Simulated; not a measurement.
The same ligand exchange along the group B, Al, In.

Computed with an electronic-structure code on PBE0-D4/def2-TZVP structures; ΔE is electronic, products minus reactants. CBS: MP2 limit from def2 TZ/QZ plus the TZ coupled-cluster correction, frozen cores. This one scheme is used for every species. Functionals use def2-TZVPP. Elements past krypton have def2 core potentials. For Br, In outer-core shells are correlated without core-valence functions, which leaves a few kJ/mol of doubt a bond. Scalar relativity is left out up to krypton. One conformer a species, not always the lowest.

```
                                                  reaction  B2PLYP (kJ/mol)  CCSD(T)/CBS(def2) (kJ/mol)
                        `CB(Cl)Br` + NH₃ → `CB(N)Br` + HCl              -45                         -43
`[CH3][Al]([Cl])[Br]` + NH₃ → `[CH3][Al]([NH2])[Br]` + HCl               68                          70
`[CH3][In]([Cl])[Br]` + NH₃ → `[CH3][In]([NH2])[Br]` + HCl              109                         105
```

Largest T1 diagnostic: 0.012, for `[CH3][In]([NH2])[Br]`.

Wall-clock times of runs on species here: PBE0-D4/def2-TZVP vibrational analysis (8 runs), 1.5 s to 3.6 min each. They ran on 2 to 4 threads of various AMD EPYC and Intel Xeon processors (where recorded). Some shared hosts; development build.
